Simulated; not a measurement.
Es18+, configuration [Hg] 5f1 (the NIST ground configuration). Calculated with a radial shooting solver on a logarithmic mesh with Libxc functionals: scalar-relativistic Kohn-Sham, PBE, spin-polarised, spherical densities, finite nucleus; open shells are filled with parallel spins first (spin-orbit coupling, left out, can overturn this in heavy ions); Fermi nuclear charge, rms radius 5.85 fm (estimated from 0.836 A^(1/3) + 0.57 fm).

Normalised radial functions P(r) = r R(r), r in bohr:

```
   r/bohr * 5d up, o 6s up, + 5f down (the largest magnitude, 1.4, reaches the edge; | marks zero, & curves that meet)
 0.002346                             &  o
 0.002709                             &  o
 0.003104                             &   o
 0.003556                             &   o
 0.004107                             &   o
 0.004705                             &   o
  0.00539                             &   o
 0.006225                             &  o
 0.007132                             &  o
 0.008237                             &  o
 0.009437                             & o
  0.01081                             &o
  0.01249                             &*
  0.01431                             &*
  0.01652                           o +*
  0.01893                          o  +*
  0.02169                         o   + *
  0.02504                        o    +  *
  0.02869                        o    +  *
  0.03287                        o    +   *
  0.03796                        o    |+    *
  0.04349                         o   |+     *
  0.05023                           o |+       *
  0.05755                             o +       *
  0.06593                             | +o       *
  0.07614                             |   + o    *
  0.08724                             |    + o   *
  0.09995                             |     +o *
   0.1154                             |     & +
   0.1322                             | *o      +
   0.1527                          *o |           +
    0.175                     * o     |            +
   0.2005                *  o         |             +
   0.2315             *     o         |            +
   0.2652              *       o      |          +
   0.3063                  *         o|      +
   0.3509                         *   | +   o
   0.4021                         +   |   *       o
   0.4643                  +          |             *o
    0.532            +                |           o         *
   0.6095        +                    |    o                    *
   0.7039     +                  o    |                          *
   0.8064     +        o              |                       *
   0.9314       o+                    |                  *
    1.067     o     +                 |            *
    1.222        o       +            |       *
    1.412              o      +       |   *
    1.617                   o    +    | *
    1.853                        o  + |*
     2.14                           o+*
    2.452                            o&
    2.832                             &
    3.244                             &
```

5d up: eigenvalue -489.10 eV, 2 radial nodes at r = 0.141, 0.377 bohr, <r> = 0.711 bohr, 90 % of the charge inside 1.02 bohr. 6s up: eigenvalue -371.20 eV, 5 radial nodes at r = 0.0134, 0.0561, 0.144, 0.314, 0.655 bohr, <r> = 1.06 bohr, 90 % of the charge inside 1.46 bohr. 5f down (empty): eigenvalue -342.75 eV, 1 radial node at r = 0.370 bohr, <r> = 0.822 bohr, 90 % of the charge inside 1.20 bohr.

The run behind this needed 0.32 s of wall time on one thread (processor not recorded).
